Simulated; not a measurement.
`CC(C)B(F)F` + `C=N[SiH2]N` → `C=N[SiH2]NC` + `CCB(F)F`  (substitution at a C–C bond)

Computed with an electronic-structure code on PBE0-D4/def2-TZVP structures; ΔE is electronic, products minus reactants. CCSD(T)/CBS is the MP2 limit (def2-TZVPP, def2-QZVPP) plus CCSD(T) − MP2 in def2-TZVPP, frozen cores. One conformer a species, not always the lowest.

```csv
level,ΔE (eV)
SCS-MP2/def2-TZVPP,0.36
MP2/CBS(def2),0.40
```

(1) What does CCSD(T)/CBS give? (Estimate.)

Largest T1 diagnostic among the species: 0.012.

Answers

(1) The calculation gave: +0.37 eV. The listed levels differ from it by -0.01, 0.03 eV.

In def2-TZVPP, CCSD(T) changes the Hartree–Fock value by +0.07 eV (the triples alone add +0.01 eV) and MP2 changes it by +0.10 eV.

CCSD(T)/CBS has its own doubt, a few kJ/mol and more with outer-core shells, so smaller differences from it don't rank the levels.

Wall times of runs on species here: CCSD(T)/def2-TZVPP single point (4 runs), 62 s to 4.8 min each. They ran on 2 to 4 threads of various Arm Neoverse and Intel Xeon processors. Shared hosts; development build.
